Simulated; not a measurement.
Values are calculated unless marked as measured or tabulated.
All-electron atom: the thorium ion Th4+ in [Rn] (the NIST ground configuration). Code: a radial shooting solver on a logarithmic mesh with Libxc functionals. Model: scalar-relativistic Kohn-Sham, exchange-only LDA, spin-polarised, spherical densities, point nucleus.

Radial electron density D(r) = 4 pi r^2 rho(r):

```
   r/bohr * D(r) (the largest magnitude, 172, reaches the edge; | marks zero)
 0.001551 |          *
 0.002086 |               *
 0.002782 |                    *
  0.00374 |                           *
 0.005029 |                                 *
 0.006707 |                                      *
 0.009017 |                                        *
  0.01212 |                                      *
  0.01617 |                                    *
  0.02174 |                                     *
  0.02923 |                                             *
  0.03898 |                                                      *
  0.05241 |                                                    *
   0.0699 |                                            *
  0.09398 |                                               *
   0.1264 |                                                    *
   0.1685 |                                        *
   0.2266 |                               *
   0.3046 |                                     *
   0.4063 |                          *
   0.5463 |             *
   0.7345 |          *
   0.9796 |      *
    1.317 |   *
    1.757 | *
    2.362 |*
    3.175 *
    4.235 *
    5.694 *
```

D(r) has 4 maxima, at r = 0.00895, 0.0436, 0.121, 0.302 bohr, and minima at 0.0179, 0.0769, 0.216 bohr, inside which lie 1.85, 10.83, 30.08 electrons.

Cost: the run behind this took 0.33 s of wall time on one thread (processor not recorded).
